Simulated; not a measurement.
The numbers below are computed, except where a source is named.
Correlation energies from several functionals, in hartree. Species: Ti10+ [Ne] 3s2; Rn [Rn]; Al3+ [Ne]; Ca [Ar] 4s2; Sn32+ [Ar]. Level of theory: non-relativistic Kohn-Sham, exchange-only PBE, spin-polarised, spherical densities, point nucleus (a radial shooting solver on a logarithmic mesh with Libxc functionals). Every spin shell is full or empty, so the densities are truly spherical. Functionals are evaluated on that one density, not self-consistently.

PW92: Ti10+ -1.1666; Rn -8.9884; Al3+ -0.84846; Ca -1.5748; Sn32+ -2.1172
VWN5: Ti10+ -1.1721; Rn -9.0239; Al3+ -0.85284; Ca -1.5818; Sn32+ -2.1253
PZ: Ti10+ -1.1660; Rn -8.9988; Al3+ -0.84560; Ca -1.5724; Sn32+ -2.1216
Wigner: Ti10+ -0.64862; Rn -4.6446; Al3+ -0.53204; Ca -1.0181; Sn32+ -0.99598
OP (B88): Ti10+ -0.54313; Rn -4.5763; Al3+ -0.42388; Ca -0.79519; Sn32+ -0.93353
revTPSS: Ti10+ -0.48746; Rn -5.3633; Al3+ -0.39465; Ca -0.79732; Sn32+ -0.89193
r2SCAN: Ti10+ -0.48994; Rn -5.3636; Al3+ -0.37532; Ca -0.77936; Sn32+ -0.88510
B95: Ti10+ -0.63413; Rn -6.6030; Al3+ -0.45280; Ca -0.90999; Sn32+ -1.2860

Time and hardware: 5 timed runs behind this took 0.15 to 0.41 s of wall time each (median 0.17 s), on one thread (processor not recorded).
